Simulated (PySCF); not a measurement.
**Substituent chemical shifts**

Parent skeleton `[CH3:1][SiH:2]1[NH:3][CH2:4][SiH2:5][NH:6]1`; one hydrogen on atom 6 is replaced by X. Hydrogens on one atom are averaged.

- σ from GIAO-PBE0/pcSseg-1
- geometry: GFN2-xTB
- code: PySCF
- no solvent, non-relativistic, equivalent nuclei averaged, one computed conformer

δ = σ(ref) − σ, references computed at the same level: $^{13}$C (186.93 ppm) and $^{29}$Si (349.16 ppm) and $^{1}$H (31.72 ppm) vs TMS; $^{15}$N (267.73 ppm) against NH3.

**Question.** Give δ (ppm) for X = vinyl, cPr, CHO, CH3, allyl, nPr, COCH3, C2H5.

**Answer.** 
```tsv
X	SMILES	C1	Si2	N3	C4	Si5	N6	H(C1)	H(Si2)	H(C4)
vinyl	C=CN1[SiH2]CN[Si@H]1C	1.4	-5.3	22.4	27.4	-38.9	77.8	0.13	5.48	2.99
cPr	C[Si@H]1NC[SiH2]N1C1CC1	2.2	-4.9	21.6	27.4	-41.3	30.1	0.16	5.49	2.91
CHO	C[Si@@H]1NC[SiH2]N1C=O	2.3	-13.2	23.9	27.2	-34.8	132.4	0.27	5.58	2.85
CH3	CN1[SiH2]CN[Si@H]1C	0.1	-6.9	21.8	27.6	-28.4	12.4	0.08	5.41	2.94
allyl	C=CCN1[SiH2]CN[Si@H]1C	5.2	-4.3	23.0	28.7	-30.8	28.3	0.06	5.42	2.98
nPr	CCCN1[SiH2]CN[Si@H]1C	-0.2	-10.1	22.0	27.2	-31.7	33.6	0.08	5.55	2.95
COCH3	CC(=O)N1[SiH2]CN[Si@H]1C	1.9	-19.5	25.9	28.0	-39.1	132.0	0.19	5.50	2.69
C2H5	CCN1[SiH2]CN[Si@H]1C	-0.1	-10.6	21.9	27.4	-32.5	34.9	0.07	5.59	2.96
```

**Question.** Which position responds most, and to which substituents?

**Answer.** N6: from 12.4 ppm with CH3 to 132.4 ppm with CHO.

Experimental scales use liquid or dissolved standards, which lie at an offset from isolated NH3 (liquid NH3: subtract about 20 ppm).

Time and hardware: 8 timed runs behind this (PBE0/pcSseg-1 NMR shielding; inputs of 18 to 25 atoms) took 34 to 74 s of wall time each (median 63 s), on one thread of Arm Neoverse N1 or Arm Neoverse V1. The hosts were shared with other jobs.
